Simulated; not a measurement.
Problem. Coulomb parameter of the 4d shell of the ruthenium ion Ru3+ in the model configuration [Kr] 4d4 5s1, as a second difference U = [E(n + 0.5) + E(n - 0.5) - 2 E(n)] / (0.5)^2 with all orbitals relaxed. "Bare": the charge of the atom changes with n. "Screened": the 5s shell takes up the change at fixed total charge, which measures U(4d,4d) + U(5s,5s) - 2 U(4d,5s). All-electron calculation, scalar-relativistic Kohn-Sham, r2SCAN, spin-unpolarised, spherical densities, finite nucleus; meta-GGA in the generalised Kohn-Sham scheme; Fermi nuclear charge, rms radius 4.4809 fm. Program: a radial shooting solver on a logarithmic mesh with Libxc functionals. Estimate both.

Solution. U(bare) = 14.194 eV, U(screened by 5s) = 1.493 eV, against the Slater integral F0(4d,4d) = 17.633 eV with frozen orbitals.

Time and hardware: 5 timed runs behind this took 0.1 s of wall time each, on one thread (processor not recorded).
